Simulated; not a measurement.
trans-Co(NH3)2(tfac)2 (C10H14CoF6N2O4). Total charge 0; quartet. Geometry r2SCAN-D4/def2-SVP, basis def2-TZVP.

Cartesian coordinates in Å:
```
C 0.7616 -1.1066 -2.6473
C 1.8178 -1.3573 -3.6963
C -0.5204 -1.7045 -2.8111
C -1.6193 -1.4063 -1.9946
C -2.9835 -2.0090 -2.3574
C -0.7621 1.1072 2.6485
C -1.8151 1.3560 3.7011
C 0.5197 1.7063 2.8093
C 1.6175 1.4068 1.9919
C 2.9825 2.0094 2.3518
Co -0.0026 -0.0004 0.0001
F -3.4440 -2.7545 -1.3397
F -2.9505 -2.7943 -3.4482
F -3.8776 -1.0359 -2.5862
F 2.9525 2.7924 3.4441
F 3.4390 2.7575 1.3340
F 3.8778 1.0365 2.5753
N -0.3776 2.0331 -0.6084
N 0.3760 -2.0327 0.6094
O 1.0815 -0.3451 -1.6939
O -1.6644 -0.6771 -0.9656
O -1.0836 0.3450 1.6961
O 1.6611 0.6758 0.9641
H -0.3184 2.6966 0.1673
H -1.3056 2.1349 -1.0231
H 0.3053 2.3284 -1.3082
H -0.2967 -2.3251 1.3202
H 1.3098 -2.1328 1.0110
H 0.3052 -2.6989 -0.1627
H 2.7702 -1.6044 -3.2034
H 1.9887 -0.4252 -4.2601
H 1.5418 -2.1505 -4.4036
H -0.6842 -2.3511 -3.6734
H -2.7746 1.5817 3.2119
H -1.5459 2.1622 4.3963
H -1.9668 0.4292 4.2792
H 0.6849 2.3527 3.6715
```

```json
{"run": "A", "HOMO (eV)": "-6.64", "LUMO (eV)": "-1.49"}
{"run": "B", "HOMO (eV)": "-4.02", "LUMO (eV)": "-3.45"}
{"run": "C", "HOMO (eV)": "-6.38", "LUMO (eV)": "-1.55"}
{"run": "D", "HOMO (eV)": "-4.42", "LUMO (eV)": "-2.77"}
```

Single mean-field runs in def2-TZVP are fitted with def2-universal-jkfit.

HOMO and LUMO are taken over both spins.

Question: The runs used PBE, PBE0, r2SCAN, r2SCAN0. Estimate which is which.

Answer: A r2SCAN0 (25 % exact exchange); B PBE (0 % exact exchange); C PBE0 (25 % exact exchange); D r2SCAN (0 % exact exchange). Exact exchange lowers occupied and raises empty levels; among semilocal functionals meta-GGAs tend to open the gap a little, and such runs are hard to tell apart. The gap grows from 0.57 eV (PBE) to 5.15 eV (r2SCAN0).

Timing: 4 timed runs behind this (inputs of 37 atoms) took 11 to 18 s of wall time each, on one NVIDIA H100 GPU, with 2 threads of AMD EPYC 7R13. Among them: r2SCAN-D4/def2-TZVP single point, 13 s. Launch command: `dft run in.yaml --threads 2 --pin off --events-out ev --progress --plain --max-ram 22528MiB --backend cuda --devices 0, --max-vram 18GiB`. The hosts and some GPUs were shared, and the program was a development build.
